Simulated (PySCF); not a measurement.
These compounds are isomers of formula C₈H₉OP.

A. `C1=CC=C2[P@H](=O)CCC2=C1`
B. `c1pccc(C(C)=O)c1C`
C. `CC(=O)c1cpcc(C)c1`
D. `CC(=O)c1cccpc1C`

Spectrum 1. 1H NMR (500 MHz, computed): δ 9.50 (m, 1H), 9.20 (m, 1H), 8.66 (m, 1H), 2.77 (s, 3H), 2.75 (s, 3H). 13C{1H} NMR (computed): δ 201.8 (C), 169.4 (CH), 161.4 (CH), 149.9 (C), 142.9 (C), 137.2 (CH), 28.8 (CH3), 28.0 (CH3).

Spectrum 2. 1H NMR (500 MHz, computed): δ 8.31 (m, 1H), 8.19 (m, 1H), 7.73 (m, 1H), 7.68 (m, 1H), 7.55 (m, 1H), 3.04 (m, 1H), 2.83 (m, 1H), 2.27 (m, 1H), 2.10 (m, 1H). 13C{1H} NMR (computed): δ 151.1 (C), 139.9 (C), 137.6 (CH), 136.2 (CH), 132.7 (CH), 131.7 (CH), 33.9 (CH2), 29.2 (CH2).

Spectrum 3. 1H NMR (500 MHz, computed): δ 9.15 (m, 1H), 8.07 (m, 1H), 7.70 (m, 1H), 3.07 (m, 3H), 2.60 (s, 3H). 13C{1H} NMR (computed): δ 211.4 (C), 178.7 (C), 168.5 (CH), 149.5 (C), 136.0 (CH), 132.4 (CH), 33.0 (CH3), 26.6 (CH3).

Spectrum 4. 1H NMR (500 MHz, computed): δ 9.13 (m, 1H), 9.13 (m, 1H), 8.37 (m, 1H), 2.89 (s, 3H), 2.68 (s, 3H). 13C{1H} NMR (computed): δ 208.3 (C), 167.5 (CH), 161.8 (CH), 149.7 (C), 141.6 (C), 138.8 (CH), 32.5 (CH3), 29.5 (CH3).

Level of theory: PBE0/pcSseg-1 with gauge-including orbitals, geometry from GFN2-xTB, in PySCF (no solvent, non-relativistic, fast rotation and ring inversion assumed for equivalent nuclei, a single conformation).

Shifts are taken against calculated references (same method and geometry level): 1H, 13C against TMS. Splittings of carbon signals by F and P are missing where no couplings were computed. Where no couplings were computed, multiplicities follow the n + 1 count of equivalent neighbours, and m marks all less simple cases (inequivalent or close neighbours, rings, F or P nearby). Shifts are as computed. Against solution values, carbons near 30 ppm lie about +3 ppm off and those near 130 ppm about +5 ppm. Of 1211 compounds with measured shifts, 218 miss one by over three times the rms of a fit or turn the order of signals round; such compounds aren't used in these exercises.

Task: Which spectrum belongs to which compound?

Result: 1–C, 2–A, 3–D, 4–B.

- Spectrum 1 (C): 8 13C signals; δC 201.8 is a ketone carbonyl carbon; δC 137.2 is an aromatic CH.
- Spectrum 2 (A): 8 13C signals; δC 137.6 is an aromatic CH; δC 136.2 is an aromatic CH.
- Spectrum 3 (D): 8 13C signals; δC 211.4 is a ketone carbonyl carbon; δC 136.0 is an aromatic CH.
- Spectrum 4 (B): 8 13C signals; δC 208.3 is a ketone carbonyl carbon; δC 138.8 is an aromatic CH.

Time and hardware: 4 timed runs behind this (PBE0/pcSseg-1 NMR shielding; inputs of 19 atoms) took 35 to 60 s of wall time each, on one thread of various Arm Neoverse and Intel Xeon processors. The hosts were shared with other jobs.
